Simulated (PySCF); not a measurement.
Lr⁸⁵⁺ (lawrencium, charge +85) across methods

[Ar], closed-shell 1S. Computed with PySCF 2.14 in an even-tempered Gaussian basis (16 s from 33 bohr⁻², ratio 2.5; 13 p from 43 bohr⁻², ratio 2.5; 4 d from 170 bohr⁻², ratio 2.7; 4 f from 250 bohr⁻², ratio 2.7), with scalar relativity by spin-free X2C-1e.

```json
{"method": "PBE0", "E (hartree)": "-27921.89", "mean ε 2p (eV)": "-31977.2", "mean ε 3s (eV)": "-14853.7", "mean ε 3p (eV)": "-13166.0", "Σ⟨r²⟩ (bohr²)": "0.1554", "⟨S²⟩": "0.000"}
{"method": "BHandHLYP", "E (hartree)": "-27921.26", "mean ε 2p (eV)": "-32050.9", "mean ε 3s (eV)": "-14890.5", "mean ε 3p (eV)": "-13189.8", "Σ⟨r²⟩ (bohr²)": "0.1554", "⟨S²⟩": "0.000"}
{"method": "M06-L", "E (hartree)": "-27919.49", "mean ε 2p (eV)": "-31944.3", "mean ε 3s (eV)": "-14839.3", "mean ε 3p (eV)": "-13152.4", "Σ⟨r²⟩ (bohr²)": "0.1553", "⟨S²⟩": "0.000"}
{"method": "LDA", "E (hartree)": "-27901.49", "mean ε 2p (eV)": "-31897.8", "mean ε 3s (eV)": "-14806.0", "mean ε 3p (eV)": "-13137.8", "Σ⟨r²⟩ (bohr²)": "0.1554", "⟨S²⟩": "0.000"}
{"method": "r2SCAN", "E (hartree)": "-27921.70", "mean ε 2p (eV)": "-31941.2", "mean ε 3s (eV)": "-14835.8", "mean ε 3p (eV)": "-13151.3", "Σ⟨r²⟩ (bohr²)": "0.1554", "⟨S²⟩": "0.000"}
{"method": "UHF", "E (hartree)": "-27916.26014", "mean ε 2p (eV)": "-32192.8", "mean ε 3s (eV)": "-14962.4", "mean ε 3p (eV)": "-13235.6", "Σ⟨r²⟩ (bohr²)": "0.1554", "⟨S²⟩": "0.000"}
{"method": "PBE", "E (hartree)": "-27923.48", "mean ε 2p (eV)": "-31904.9", "mean ε 3s (eV)": "-14816.7", "mean ε 3p (eV)": "-13142.0", "Σ⟨r²⟩ (bohr²)": "0.1554", "⟨S²⟩": "0.000"}
```

Spin-orbit coupling, which splits the p, d and f shells strongly at this Z, is absent.
